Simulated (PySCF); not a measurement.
Continuum solvent and chemical shifts

Numbering as in the mapped SMILES `[CH3:1][CH2:2][c:3]1[cH:4][cH:5][cH:6][s:7]1` (H(Xn): hydrogen on atom n).

GIAO PBE0/pcSseg-1 in PySCF on one PBE0-D3(BJ)/def2-SVP conformer, non-relativistic, equivalent nuclei averaged. Solvents enter as an IEF-PCM continuum (benzene with ε = 2.3, chloroform with ε = 4.7) around the gas-phase geometry. Shifts are referred to TMS, CS2 computed in the same medium.

Gas phase, δ in ppm: C3 156.3, C6 132.1, C5 131.0, C4 128.9, C2 27.4, C1 21.6, S7 219.1, H(C6) 7.03, H(C5) 6.92, H(C4) 6.84, H(C2) 2.71, H(C1) 1.23. Dipole moment 0.69 D.

Q: How does each δ change in the continuum?

A: 
| atoms | environment | Δδ, benzene | Δδ, chloroform |
| --- | --- | --- | --- |
| C3 | substituted aromatic carbon next to the ring sulfur | +1.4 | +2.2 |
| C6 | aromatic CH next to the ring sulfur | +0.5 | +0.9 |
| C5 | aromatic CH | +0.9 | +1.4 |
| C4 | aromatic CH | +0.7 | +1.1 |
| C2 | sp3 CH2 on an aromatic ring | +0.2 | +0.3 |
| C1 | methyl carbon | +0.4 | +0.5 |
| S7 | aromatic ring sulfur | -2.4 | -3.9 |
| H(C6) | hydrogen on an aromatic CH next to the ring sulfur | +0.11 | +0.18 |
| H(C5) | hydrogen on an aromatic CH | +0.09 | +0.15 |
| H(C4) | hydrogen on an aromatic CH | +0.11 | +0.17 |
| H(C2) | hydrogen on an sp3 CH2 on an aromatic ring | +0.05 | +0.08 |
| H(C1) | hydrogen on a methyl carbon | +0.01 | +0.01 |

Changes are relative to the gas phase. The dipole moment becomes 0.79 D in benzene, 0.86 D in chloroform.

Q: Which of the listed nuclei move most (in ppm), and what does the model miss?

A: S7 (aromatic ring sulfur, -3.9 ppm) in chloroform. A continuum only polarises the solute; specific hydrogen bonds, the anisotropy of aromatic solvents and changes of geometry or conformer are outside it.

Cost: 3 timed runs behind this (PBE0/pcSseg-1 NMR shielding; inputs of 15 atoms) needed 19 s of wall time each, on one thread of Intel Xeon Platinum 8375C (where recorded). Some hosts were shared with other jobs, which can slow a run.
